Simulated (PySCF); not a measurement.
Two species compared at the same levels of theory.

First species: C5H5F3O.
Structure used (GFN2-xTB), in Å, numbered top down from 1:
```xyz
14
C5H5F3O angstrom
O      3.120    1.390   -1.666
C      2.494    0.838   -0.857
C      1.818    0.230    0.063
C      0.369    0.499    0.371
C     -0.510   -0.681   -0.052
F     -0.210   -1.793    0.701
C     -2.007   -0.388    0.118
F     -2.447    0.339   -0.935
F     -2.257    0.351    1.220
H      2.300   -0.557    0.620
H      0.244    0.652    1.446
H      0.023    1.388   -0.156
H     -0.334   -0.958   -1.100
H     -2.605   -1.310    0.181
```

Second species: C5H5F3O.
InChI=1S/C5H5F3O/c1-4(2-3-9)5(6,7)8/h2,4H,1H3/t4-/m1/s1

Levels: B3LYP/def2-SVPD for dipole moment, HOMO energy, LUMO energy, HOMO–LUMO gap, static isotropic polarisability and electronic spatial extent ⟨r²⟩ about the centre of nuclear charge; TDDFT B3LYP/def2-SVPD for lowest singlet excitation; TDA B3LYP/def2-SVPD for lowest triplet excitation (Tamm–Dancoff); GFN2-xTB for rotational constant A and rotational constant C. Geometries: GFN2-xTB. Each species is one conformer at its optimised geometry, gas phase, non-relativistic unless stated. Electronic properties by PySCF.

The conformers computed, where there is a choice (atom-mapped SMILES and torsion angles):
- `[O:1]=[C:2]=[CH:3][CH2:4][C@@H:5]([F:6])[CH:7]([F:8])[F:9]`: C2–C3–C4–C5 110°, C3–C4–C5–F6 65°, C4–C5–C7–F8 81°
- `[CH3:1][C@H:2]([CH:3]=[C:4]=[O:5])[C:6]([F:7])([F:8])[F:9]`: C1–C2–C3–C4 128°, C1–C2–C6–F7 -57°

Q: Which of the two has the higher HOMO energy, and by how much?

A: The first: -6.91 eV against -7.09 eV, a difference of 0.18 eV.

Q: Which has the higher dipole moment?

A: The second: 2.26 D against 1.04 D, a difference of 1.22 D.

Q: Which of the two has the higher HOMO–LUMO gap, and by how much?

A: The second: 5.42 eV against 5.36 eV, a difference of 0.06 eV.

Q: Which has the higher LUMO energy?

A: The first: -1.55 eV against -1.67 eV, a difference of 0.12 eV.

Q: Which of the two has the higher ⟨r²⟩, and by how much?

A: The first: 1518 bohr² against 1245 bohr², a difference of 273 bohr².

Q: Which of the two has the higher static isotropic polarisability, and by how much?

A: The first: 66.0 au against 65.5 au, a difference of 0.5 au.

Q: Which of the two has the higher rotational constant A, and by how much?

A: The first: 2.843 GHz against 2.677 GHz, a difference of 0.166 GHz.

Q: Which of the two has the higher rotational constant C, and by how much?

A: The second: 0.903 GHz against 0.696 GHz, a difference of 0.207 GHz.

On the first: No computed singlet falls in the visible range (750 to 380 nm, 1.65 to 3.26 eV); S1 lies 0.41 eV above its blue end. The 8 singlets span 3.67 to 7.78 eV, and their oscillator strengths add up to 0.13.

On the second: S1 lies 1.71 eV below the HOMO–LUMO gap; its leading configuration is HOMO→LUMO, weight 0.99. No computed singlet falls in the visible range (750 to 380 nm, 1.65 to 3.26 eV); S1 lies 0.45 eV above its blue end.

Time and hardware: of two timed runs behind this (TDDFT B3LYP/def2-SVPD; inputs of 14 atoms), the shorter needed 86 s of wall time and the longer 2.2 min, on one thread of Arm Neoverse N1 or Intel Xeon at 2.5 GHz. The hosts were shared, so the times are rough.
